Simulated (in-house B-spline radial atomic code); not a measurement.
Ionisation energies along the 63-electron series, configuration [Kr] 4d10 4f14 5s2 5p1, as differences of self-consistent energies. NIST's values go from ground level to ground level; the uncertainty of those that are theory runs from under 0.1 % in few-electron ions to several per cent in heavy many-electron ones. Computed with a B-spline radial code for spherical atoms: non-relativistic Hartree-Fock, average of the configuration, point nuclei.

This level leaves out relativity, spin-orbit splitting included, which matters for heavy ions.

```
  ion  configuration after  ionisation energy (eV)  IE/(q+1)² (eV)  -ε less Coulomb ΔSCF (eV)  tabulated value (eV)    tabulated kind  computed minus tabulated (eV)
Ir14+   [Kr] 4d10 4f14 5s2                   296.8           1.319                    0.32968                   329  tabulated theory                          -32.2
Pt15+   [Kr] 4d10 4f14 5s2                   326.8          1.2765                    0.32552                   358  tabulated theory                          -31.2
Au16+   [Kr] 4d10 4f14 5s2                       ?               ?                          ?                     ?  tabulated theory                              ?
Hg17+   [Kr] 4d10 4f14 5s2                   390.3          1.2047                    0.32009                   429  tabulated theory                          -38.7
Tl18+   [Kr] 4d10 4f14 5s2                       ?               ?                          ?                     ?  tabulated theory                              ?
Pb19+   [Kr] 4d10 4f14 5s2                   458.6          1.1464                    0.31724                   507  tabulated theory                          -48.4
Bi20+   [Kr] 4d10 4f14 5s2                   494.4          1.1211                    0.31648                   550  tabulated theory                          -55.6
Po21+   [Kr] 4d10 4f14 5s2                   531.4          1.0979                    0.31603                   590  tabulated theory                          -58.6
At22+   [Kr] 4d10 4f14 5s2                   569.6          1.0767                    0.31585                   630  tabulated theory                          -60.4
Rn23+   [Kr] 4d10 4f14 5s2                   608.8           1.057                    0.31588                   680  tabulated theory                          -71.2
Fr24+   [Kr] 4d10 4f14 5s2                   649.3          1.0388                    0.31609                   720  tabulated theory                          -70.7
Ra25+   [Kr] 4d10 4f14 5s2                   690.8          1.0219                    0.31644                   770  tabulated theory                          -79.2
Ac26+   [Kr] 4d10 4f14 5s2                       ?               ?                          ?                     ?  tabulated theory                              ?
Th27+   [Kr] 4d10 4f14 5s2                   777.3          0.9915                    0.31748                   870  tabulated theory                          -92.7
Pa28+   [Kr] 4d10 4f14 5s2                   822.3         0.97775                    0.31813                   920  tabulated theory                          -97.7
 U29+   [Kr] 4d10 4f14 5s2                   868.4         0.96484                    0.31885                   970  tabulated theory                         -101.6
```

Problem. Fill in the row of Au16+.

Solution. ionisation energy (eV): 358.0; IE/(q+1)² (eV): 1.2386; -ε less Coulomb ΔSCF (eV): 0.3224; tabulated value (eV): 392; computed minus tabulated (eV): -34.0.

Problem. Fill in the row of Tl18+.

Solution. ionisation energy (eV): 423.9; IE/(q+1)² (eV): 1.1741; -ε less Coulomb ΔSCF (eV): 0.31842; tabulated value (eV): 467; computed minus tabulated (eV): -43.1.

Problem. Fill in the row of Ac26+.

Solution. ionisation energy (eV): 733.5; IE/(q+1)² (eV): 1.0062; -ε less Coulomb ΔSCF (eV): 0.31691; tabulated value (eV): 820; computed minus tabulated (eV): -86.5.

Run times: 32 timed runs behind this took 0.06 to 0.12 s of wall time each (median 0.1 s), on one thread (processor not recorded).
